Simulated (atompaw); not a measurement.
LDA (PW92) PAW (atompaw) dataset for gold (Au), scalar-relativistic all-electron reference.

```json
{"Element": "Au", "Generator": "atompaw 4.2.0.5", "Type": "PAW", "Functional": "LDA (PW92)", "Relativity": "scalar-relativistic", "Frozen core": "[Xe] 4f14", "Valence charge": "11", "Reference configuration": "5d10 6s1 6p0", "Partial waves": "6s (bound): rc 2.15 bohr; 6s channel at 2.2 Ry: rc 3.00 bohr; 6p (bound, empty): rc 3.00 bohr; 6p channel at 1 Ry: rc 3.00 bohr; 5d (bound): rc 2.00 bohr; 5d channel at 4.7 Ry: rc 3.00 bohr", "Local potential": "bessel scheme, radius 2.55 bohr", "Core correction": "smooth core density matched at 2.05 bohr", "Augmentation charge": "besselshape compensation charge, radius 2.30 bohr; PAW radius 3.00 bohr; waves and projectors: custom polynom vanderbiltortho"}
```

All-electron outer shells of the reference configuration (LDA (PW92), scalar-relativistic, ld1.x):

```
shell  level (eV)  outermost node (bohr)  outermost maximum (bohr)
   4f      -81.58                      –                      0.37
   5p      -60.06                   0.52                      0.96
   5d       -7.12                   0.56                      1.21
   6s       -6.08                   1.11                      2.32
   6p       -0.88                   1.32                      3.51
```

Task: Does this generation succeed?

Result: No. atompaw 4.2.0.5 stopped with "atompaw: The overlap operator has at least one negative eigenvalue!": the overlap operator built from these waves and projectors is not positive definite.

Run time: the atompaw run behind this lasted 5.7 s of wall time on one thread (processor not recorded).
